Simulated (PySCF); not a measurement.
Fine-structure interval along the 13-electron series

Calculated with PySCF 2.14 and a two-component X2C-1e Hamiltonian (Gaussian nucleus, no Breit or QED terms), each ion in its own even-tempered basis scaled to its charge; GMP2 freezes 1s2 and drops the highest virtual spinors. Values in cm⁻¹.

```csv
ion,configuration,GHF (screened spin-orbit),GMP2 (screened spin-orbit),GHF (bare spin-orbit)
Db⁹²⁺,[Ne] 3s2 3p1,17133000,17121000,17572000
Bh⁹⁴⁺,[Ne] 3s2 3p1,18997000,18984000,19482000
```

(1) Fill in the row of Sg⁹³⁺.

Answers

(1) configuration: [Ne] 3s2 3p1; GHF (screened spin-orbit): 18042000; GMP2 (screened spin-orbit): 18030000; GHF (bare spin-orbit): 18503000.
